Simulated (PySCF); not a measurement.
This PySCF input asks for the NMR shieldings of SMILES [SiH2](O[SiH2]C)CBr, C2H9BrOSi2; the geometry comes from GFN2-xTB.

```python
import basis_set_exchange as bse
import numpy as np
from pyscf import gto, dft
from pyscf.prop import nmr

atoms = """
C     2.376508    0.383702    0.039403
Si    1.272364   -1.137678   -0.178962
O    -0.168775   -0.680254   -0.820266
Si   -1.529391    0.168173   -0.916906
C    -2.241903    0.382007    0.842396
Br   -1.019969    1.449700    1.917802
H     3.365376    0.101487    0.387653
H     2.498914    0.921079   -0.898200
H     1.958446    1.078421    0.764336
H     0.967238   -1.781460    1.100726
H     1.761397   -2.079861   -1.183731
H    -2.461891   -0.638571   -1.696364
H    -1.234677    1.493380   -1.454020
H    -2.356972   -0.562219    1.369127
H    -3.191078    0.910084    0.856128
"""
names = dict.fromkeys(["C", "Si", "O", "Br", "H"], "pcSseg-1")
basis = {el: gto.basis.parse(bse.get_basis(n, elements=[el], fmt="nwchem")) for el, n in names.items()}
mol = gto.M(atom=atoms, basis=basis, charge=0, verbose=0)
mf = dft.RKS(mol, xc="PBE0")
mf.grids.level = 2
mf.grids.alignment = dft.numint.BLKSIZE   # the property module wants whole blocks of grid points
mf.conv_tol = 1e-9
mf.kernel()

calc = nmr.RKS(mf)   # GIAO
C = mf.mo_coeff
Co = C[:, mf.mo_occ > 0]
resp = mf.gen_response(singlet=True, hermi=2)
def vind(x):   # induced exchange potential for any number of trial vectors
    d = np.einsum("pi,xij,qj->xpq", C, 2 * x.reshape(-1, C.shape[1], Co.shape[1]), Co, optimize=True)
    return np.einsum("xpq,pi,qj->xij", resp(d - d.transpose(0, 2, 1)), C, Co, optimize=True).ravel()
mo1, _ = nmr.rhf.solve_mo1(calc, with_cphf=vind)
sigma = calc.kernel(mo1)
for i, s in enumerate(sigma):   # ppm
    w = np.linalg.eigvalsh((s + s.T) / 2)
    print("%2d %-2s iso %8.1f  s11 %8.1f  s22 %8.1f  s33 %8.1f" % (i, mol.atom_pure_symbol(i), w.mean(), *w))
```

Question: What does it print?

Answer: 
```
 0 C  iso    187.4  s11    176.5  s22    190.2  s33    195.5
 1 Si iso    366.0  s11    314.8  s22    371.4  s33    411.9
 2 O  iso    313.6  s11    246.9  s22    340.0  s33    353.8
 3 Si iso    377.0  s11    348.6  s22    369.0  s33    413.3
 4 C  iso    160.5  s11    143.4  s22    153.8  s33    184.3
 5 Br iso   2473.4  s11   2115.2  s22   2283.8  s33   3021.2
 6 H  iso     31.9  s11     27.7  s22     28.0  s33     39.9
 7 H  iso     31.1  s11     27.3  s22     28.7  s33     37.5
 8 H  iso     30.5  s11     24.7  s22     29.5  s33     37.3
 9 H  iso     26.4  s11     23.1  s22     25.4  s33     30.8
10 H  iso     26.5  s11     22.3  s22     25.0  s33     32.2
11 H  iso     26.5  s11     22.4  s22     24.6  s33     32.5
12 H  iso     26.7  s11     23.3  s22     25.0  s33     31.8
13 H  iso     28.8  s11     23.0  s22     26.4  s33     37.1
14 H  iso     29.3  s11     21.9  s22     27.5  s33     38.4
```

These numbers come from an equivalent density-fitted implementation of the same equations, which agrees with the script to about 0.01 ppm for H and up to a few tenths of a ppm for heavy atoms, so last digits may differ.

Relativistic effects, spin–orbit coupling among them, are left out; they matter for Br and for the light atoms bonded to it.

Size and cost of the density-fitted run: 185 basis functions, 56 s wall time on 1 thread of an Arm Neoverse N1, shared host; peak memory 0.97 GiB.
